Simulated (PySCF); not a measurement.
# LiAt⁻: from constants to spectrum

UHF-CCSD(T) constants of LiAt⁻, ²Σ⁺ (doublet), unpaired electrons σ ↑ (Li def2-SVPD, At def2-SVPD with ECP60; scalar-relativistic core potentials (PySCF 2.14); masses 7.0160 and 209.9871 u):

* ωe: 310.1 cm⁻¹
* ωexe: 3.26 cm⁻¹
* Be: 0.33633 cm⁻¹
* αe: 0.00504 cm⁻¹

Problem. What force constant and bond length do these constants imply?

Solution. Reduced mass μred = 6.7892 u; k = 5.8918×10⁻⁷·μred·ωe² (u, cm⁻¹, mdyn/Å) = 0.385 mdyn/Å; Re = √(16.8576/(μred·Be)) (u, cm⁻¹, Å) = 2.717 Å.

Problem. Estimate the centrifugal constant D from the Kratzer relation and find the Dunham coefficient a1.

Solution. D = 4Be³/ωe² = 1.58e-06 cm⁻¹; a1 = −1 − αeωe/(6Be²) = -3.30.

Correlated steps freeze 4 core orbitals. Spin–orbit coupling is left out. The state is the lowest determinant that a PBE0 search found; another state may lie lower at other levels.
